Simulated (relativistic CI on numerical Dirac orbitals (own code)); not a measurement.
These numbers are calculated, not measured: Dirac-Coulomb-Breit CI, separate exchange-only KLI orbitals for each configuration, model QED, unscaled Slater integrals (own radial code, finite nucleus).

Configuration list (outside the closed core [Xe] 4f14 5d10): 5f14 6s2 6p6 6d4, 5f14 6s2 6p6 6d3 7s, 5f14 6s2 6p6 6d3 6f, 5f14 6s2 6p6 6d3 7p, 5f14 6s2 6p6 6d2 7s 7p, 5f14 6s2 6p5 6d5, 5f14 6s2 6p6 6d2 6f 7s, 5f14 6s2 6p6 6d3 6g, 5f14 6s2 6p6 6d3 7d, 5f14 6s2 6p6 6d3 8s, 5f14 6s2 6p6 6d3 5g, 5f14 6s2 6p6 6d3 8p, 5f14 6s2 6p6 6d2 5g 7p, 5f14 6s2 6p5 6d4 7s, 5f14 6s2 6p6 6d3 7f, 5f14 6s 6p6 6d5, 5f13 6s2 6p6 6d5, 5f14 6s2 6p6 6d2 5g 6f, 5f14 6s2 6p6 6d3 9s, 5f14 6s2 6p6 6d2 6g 7p, 5f14 6s2 6p5 6d4 8s, 5f14 6s2 6p6 6d2 7s2, 5f14 6s2 6p6 6d 6f 7s2, 5f14 6s2 6p6 6d 7s2 7p, 5f14 6s2 6p6 6d 6g 7s2, 5f14 6s2 6p6 6d 7s2 7d, 5f14 6s2 6p6 6d2 6f2, 5f14 6s2 6p6 6d 6f2 7s, 5f14 6s2 6p6 6d 6f3, 5f14 6s2 6p6 6d 6f2 7p, 5f14 6s2 6p6 6d 6f2 6g, 5f14 6s2 6p6 6d 6f2 7d, 5f14 6s2 6p6 6d2 7p2, 5f14 6s2 6p6 6d 7s 7p2, 5f14 6s2 6p6 6d 6f 7p2, 5f14 6s2 6p6 6d 7p3, 5f14 6s2 6p6 6d 6g 7p2, 5f14 6s2 6p6 6d 7p2 7d, 5f14 6s2 6p6 6d2 5g 7s, 5f14 6s2 6p6 6d 5g 7s2, 5f14 6s2 6p6 6d 5g 6f 7s, 5f14 6s2 6p6 6d 5g 7s 7p, 5f14 6s2 6p6 6d 5g 6g 7s, 5f14 6s2 6p6 6d 5g 7s 7d. Double excitations out of closed p, d and f shells are left out; levels of such configurations are missing from the list, as are those of other unlisted configurations, and high levels can miss mixing partners. These lack a partner that the ground configuration has and come out too high: 5f14 6s2 6p6 6d3 8s, 5f14 6s2 6p6 6d3 5g, 5f14 6s2 6p6 6d3 8p, 5f14 6s2 6p5 6d4 7s, 5f14 6s2 6p6 6d3 7f.

At this charge energies of transitions that change n are usually good to better than 1 %, and those within a shell (Δn = 0) to a few per cent. Terms inside the open d or f shell come out 10 to 20 % too wide with unscaled integrals. Levels and lines within the n = 5 or 6 shells can be off by up to 10 % or somewhat more, and those that change n by about 2 %, since core polarisation is missing.

Outline of the computed level scheme of Fl XI. Lowest level of each configuration: 5f14 6s2 6p6 6d4 3P_0 at 0.0000 eV; 5f14 6s2 6p6 6d3 7s 5F_1 at 21.3046 eV.

LS names give the leading component of a level, which can be under half, so a name can repeat, a term be missing and a line seem to break the LS rules.

Run time: the run behind this took 27 s (wall time) on one thread of Intel Xeon Platinum 8259CL (Skylake/Cascade Lake). The host was shared with other jobs, which can slow a run.
